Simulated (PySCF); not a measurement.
Here is a job for PySCF.
```python
from pyscf import gto, scf, cc

mol = gto.M(
    atom='''
Si    1.543794   -0.434223    0.395011
O    -0.037105   -0.099175    0.235995
Si   -1.435658    0.415210   -0.393045
H     1.907439   -1.404017   -0.628423
H     2.276460    0.823697    0.364532
H    -1.243224    1.789971   -0.853745
H    -1.766848   -0.474389   -1.504866
H    -2.390882    0.324322    0.707005
''',
    basis='6-31g*',
    charge=0,
    spin=1,
    verbose=3,
)

mf = scf.UHF(mol)
mf.kernel()

mycc = cc.CCSD(mf)
mycc.kernel()
et = mycc.ccsd_t()
print('E(CCSD(T)) = %.10f' % (mycc.e_tot + et))
```

### Question
Estimate the nuclear repulsion energy that PySCF with CCSD(T)/6-31G* returns for this input.

### Answer
150.7322 Eh

### Question
What is the computed coupled-cluster correlation energy (without the perturbative part) (CCSD(T)/6-31G*)?

### Answer
-0.3659 Eh

### Question
Predict the SCF-reference <S^2> from CCSD(T)/6-31G*.

### Answer
0.752

### Question
What is the computed SCF-reference Mulliken (on the basis functions themselves) charges in atom order (CCSD(T)/6-31G*)?

### Answer
Si1 0.71, O2 -0.87, Si3 0.94, H4 -0.15, H5 -0.15, H6 -0.17, H7 -0.17, H8 -0.16

### Question
Give the total energy at the level CCSD(T)/6-31G*.

### Answer
-656.0021 Eh

These values belong to the state on which the SCF converged, which isn't shown to be the lowest.

### Question
Roughly what does it cost on one core?

### Answer
very roughly 50 core-seconds.
